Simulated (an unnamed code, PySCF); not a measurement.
Noncovalent pair: H2O (SMILES O) (first 3 atoms) with CHF3 (SMILES FC(F)F); geometry from B3LYP-D3(BJ)/def2-TZVP, rigid monomers moved along the line of their centres of mass till O1···H8 is 2.51 Å.
(charge 0, multiplicity 1):
```xyz
8

O      0.208    -0.057     0.033
H      0.331     0.773    -0.439
H      0.694    -0.718    -0.472
F      0.620     1.139     3.995
C      0.228    -0.092     3.618
F     -0.895    -0.395     4.290
F      1.184    -0.963     3.988
H      0.068    -0.130     2.541
```

Quantity: the interaction energy.

Monomers are frozen at their geometry in the pair; levels with a basis set take the counterpoise correction.

Correlated levels freeze the cores. CBS: X⁻³ extrapolation of the correlation energy, Hartree–Fock from the larger set.

Codes used: unnamed code (Gaussian orbitals); PySCF for the dispersion terms.

Costs are ratios of core time to PBE/def2-TZVPPD (roughly 8 s), for whole runs (searches for the state included, and forces where a run took them) on one shared machine, so rough; each difference counts from -3.21 kcal/mol (MP2/CBS(aug-cc-pVDZ, aug-cc-pVTZ) + ΔCCSD(T)/aug-cc-pVDZ, a level with limits of its own).

```csv
level,basis functions,cost,difference (kcal/mol)
PBE/def2-TZVPPD,248,×1,0.40
PBE-D3(BJ)/def2-TZVPPD,248,×1,0.06
MP2/aug-cc-pVTZ,299,×1,0.11
r2SCAN/def2-TZVPPD,248,×1,0.44
r2SCAN-D3(BJ)/def2-TZVPPD,248,×1,0.28
PBE0/def2-TZVPPD,248,×1,0.25
PBE0-D3(BJ)/def2-TZVPPD,248,×1,-0.07
B3LYP/def2-TZVPPD,248,×1,0.51
B3LYP-D3(BJ)/def2-TZVPPD,248,×1,0.03
wB97X-V/def2-TZVPPD,248,×2,-0.03
wB97M-V/def2-TZVPPD,248,×3,0.06
CCSD(T)/aug-cc-pVDZ,142,×10,0.16
```

The unnamed code is a program for electronic structure.
